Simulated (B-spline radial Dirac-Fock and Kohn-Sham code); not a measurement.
M5 edges in EELS at 200 kV and 20 mrad, La to Rn

The computed values come from an atomic code on a B-spline grid: the first Born approximation with generalised oscillator strengths from a Dirac-Hartree-Slater potential (longitudinal and transverse terms; continuum final states only, so no white lines or fine structure). Partial cross sections in barn for windows above the edge. Edges are tabulated values, any marked * orbital energies of the model.

```tsv
Z	element	edge (eV)	Δ = 50 eV	Δ = 100 eV	Δ = 200 eV
57	La	836.0	1330	2630	4580
58	Ce	883.8	1150	2290	4050
63	Eu	1127.5	616	1310	2400
64	Gd	1189.6	495	1090	2060
65	Tb	1241.1	471	1030	1930
66	Dy	1292.0	414	922	1750
67	Ho	1351.0	364	823	1570
69	Tm	1468.0	284	660	1290
70	Yb	1528.0	251	593	1170
72	Hf	1662.0	170	434	894
73	Ta	1735.0	143	375	786
76	Os	1960.0	89.9	252	548
77	Ir	2040.0	78.1	223	488
79	Au	2206.0	53.2	168	384
80	Hg	2295.0	52.1	157	351
86	Rn	2892.0	71.0	129	230
```
